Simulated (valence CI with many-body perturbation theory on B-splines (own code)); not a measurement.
## Hyperfine factors and g values of Mt95+

Calculated by relativistic CI+MBPT: four valence electrons over a frozen Dirac-Fock core [Ne], radial functions for each j: 11 s, 11 p, 9 d, 7 f, 5 g, 2 h, 1 i, with the one-electron correlation potential Σ1 (screened to all orders), the two-electron term Σ2, the three-electron term Σ3, Breit, model QED; selected single and double excitations, second order for the rest (own B-spline code, finite nucleus).

No measured spectrum was set against this ion. As an estimate, large intervals hold to a few tenths of a per cent, small ones and those within an open d or f shell to about a per cent.

A/g_I is the dipole constant over the nuclear g factor μ/I (μ in nuclear magnetons, uniformly magnetised nucleus), B/Q the quadrupole constant per barn. Both hold the static response of the core; the bare values leave it out. Large factors of s and p1/2 electrons are usually good to 5 to 10 %; those of open d and f shells near neutrality can be off by tens of per cent, and small factors of p3/2, d and f electrons come from cancelling terms and can be off by a factor of two or in sign, in half-filled shells by more. B is blank for J = 1/2, where it vanishes, and for nearly pure S terms. Energies count from the lowest level. Levels with J = 0 are left out.

Levels are named by their leading jj configuration (3d3/2^4 stands for four electrons in 3d with j = 3/2), which in mixed levels can hold well under half, so a name can repeat and another be missing. Letters in brackets count levels of one name in rising energy.

| Level | E (eV) | g | A/g_I (MHz) | A/g_I bare | B/Q (MHz/b) | B/Q bare |
| --- | --- | --- | --- | --- | --- | --- |
| (3s^2 3p1/2 3p3/2) J=1 | 2552.9 | 1.473 | -4710000 | -4640000 | 989000 | 979000 |
| (3s^2 3p1/2 3p3/2) J=2 | 2565.6 | 1.132 | 6420000 | 6330000 | 1930000 | 1910000 |
| (3s 3p1/2^2 3p3/2) J=2 | 2875.5 | 1.451 | 1.40e+07 | 1.38e+07 | 1880000 | 1870000 |
| (3s 3p1/2^2 3p3/2) J=1 | 2909.0 | 1.022 | -1.04e+07 | -1.02e+07 | 788000 | 783000 |
| (3s^2 3p1/2 3d3/2) J=2 | 2913.2 | 0.751 | 6380000 | 6310000 | 445000 | 451000 |
| (3s^2 3p1/2 3d3/2) J=1 | 3004.8 | 0.910 | -7590000 | -7440000 | 445000 | 444000 |
| (3s 3p1/2^2 3d3/2) J=1 | 3244.8 | 0.460 | -1.31e+07 | -1.29e+07 | 181000 | 185000 |
| (3s 3p1/2^2 3d3/2) J=2 | 3258.2 | 1.075 | 1.40e+07 | 1.38e+07 | 360000 | 367000 |
| (3s^2 3p1/2 3d5/2) J=2 | 3428.6 | 1.263 | -3570000 | -3510000 | 284000 | 284000 |
| (3s^2 3p1/2 3d5/2) J=3 | 3433.4 | 1.079 | 3990000 | 3950000 | 322000 | 324000 |
| (3s 3p1/2^2 3d5/2) J=3 | 3752.5 | 1.307 | 9290000 | 9150000 | 313000 | 315000 |
| (3s 3p1/2^2 3d5/2) J=2 | 3778.0 | 1.030 | -8940000 | -8770000 | 257000 | 259000 |
| (3s^2 3p3/2^2) J=2 | 5135.4 | 1.299 | 879000 | 870000 | 50400 | 49900 |
| (3s 3p1/2 3p3/2^2) J=2 [a] | 5407.8 | 1.489 | 6960000 | 6840000 | 133000 | 131000 |
| (3s 3p1/2 3p3/2^2) J=3 | 5440.7 | 1.286 | 1.30e+07 | 1.28e+07 | 104000 | 104000 |
| (3s 3p1/2 3p3/2^2) J=2 [b] | 5471.1 | 1.105 | 2510000 | 2480000 | -6480 | -6060 |
| (3s 3p1/2 3p3/2^2) J=1 [a] | 5477.2 | 1.213 | 6230000 | 6140000 | -1210000 | -1200000 |
| (3s 3p1/2 3p3/2^2) J=1 [b] | 5504.4 | 1.299 | 1.36e+07 | 1.34e+07 | 1160000 | 1150000 |
| (3s^2 3p3/2 3d3/2) J=3 | 5532.0 | 1.050 | 1260000 | 1250000 | 2230000 | 2220000 |
| (3s^2 3p3/2 3d3/2) J=1 | 5554.3 | 1.127 | 1500000 | 1490000 | -1040000 | -1030000 |
| (3s^2 3p3/2 3d3/2) J=2 | 5557.5 | 1.035 | -702000 | -671000 | -84600 | -83900 |
| (3s 3p1/2 3p3/2 3d3/2) J=2 [a] | 5751.0 | 1.063 | 2700000 | 2670000 | -125000 | -124000 |
| (3s 3p1/2 3p3/2 3d3/2) J=1 [a] | 5761.9 | 1.068 | 4220000 | 4160000 | -890000 | -886000 |
| (3s 3p1/2 3p3/2 3d3/2) J=3 [a] | 5771.3 | 1.088 | 8110000 | 7990000 | 871000 | 867000 |
| (3s 3p1/2 3p3/2 3d3/2) J=4 | 5800.1 | 1.107 | 1.02e+07 | 1.01e+07 | 2200000 | 2190000 |
| (3s 3p1/2 3p3/2 3d3/2) J=2 [b] | 5804.2 | 1.250 | 7880000 | 7750000 | -105000 | -107000 |
| (3s 3p1/2 3p3/2 3d3/2) J=2 [c] | 5819.7 | 0.897 | 7150000 | 7060000 | -685000 | -676000 |
| (3s 3p1/2 3p3/2 3d3/2) J=3 [b] | 5837.9 | 1.061 | 5700000 | 5620000 | 1360000 | 1350000 |
| (3s 3p1/2 3p3/2 3d3/2) J=1 [b] | 5847.5 | 1.145 | 2.01e+07 | 1.98e+07 | 577000 | 575000 |
| (3s 3p1/2 3p3/2 3d3/2) J=3 [c] | 5850.2 | 1.076 | 4110000 | 4060000 | 1880000 | 1870000 |
| (3s 3p1/2 3p3/2 3d3/2) J=1 [c] | 5852.4 | 1.211 | 2.01e+07 | 1.98e+07 | 513000 | 510000 |
| (3s 3p1/2 3p3/2 3d3/2) J=2 [d] | 5862.0 | 1.207 | 1290000 | 1290000 | 1140000 | 1120000 |
| (3s 3p1/2 3p3/2 3d3/2) J=2 [e] | 5894.5 | 0.984 | -947000 | -913000 | 108000 | 111000 |
| (3s 3p1/2 3p3/2 3d3/2) J=1 [d] | 5903.1 | 0.995 | -3500000 | -3430000 | -754000 | -750000 |

Run time: the calculation behind this needed 3.5 min of wall time on one thread of Arm Neoverse V1. The host was shared with other jobs, which can slow a run.
